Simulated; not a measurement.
The numbers below are computed, except where a source is named.
All-electron atom: the rhenium ion Re+ in [Xe] 4f14 5d3 6s1 6d2 (not the ground configuration). Code: a radial shooting solver on a logarithmic mesh with Libxc functionals. Model: scalar-relativistic Kohn-Sham, SCAN, spin-unpolarised, spherical densities, finite nucleus; meta-GGA in the generalised Kohn-Sham scheme; Fermi nuclear charge, rms radius 5.3698 fm.

Normalised radial functions P(r) = r R(r), r in bohr:

```
   r/bohr * 5s (the largest magnitude, 1.07, reaches the edge; | marks zero)
0.0009224                             | *
 0.001503                             | *
 0.002428                             |  *
 0.003924                             |   *
 0.006393                             |    *
  0.01033                             |    *
   0.0167                             | *
   0.0272                          *  |
  0.04396                      *      |
  0.07104                         *   |
   0.1157                             |       *
    0.187                             |      *
   0.3022               *             |
   0.4923                         *   |
   0.7957                             |                          *
    1.286                             |                     *
    2.095                             |   *
    3.385                             *
    5.471                             *
    8.912                             *
     14.4                             *
```

5s: eigenvalue -108.29 eV, 4 radial nodes at r = 0.0214, 0.0855, 0.222, 0.520 bohr, <r> = 1.03 bohr, 90 % of the charge inside 1.48 bohr.

Time and hardware: the run behind this took 0.16 s on one thread (processor not recorded).
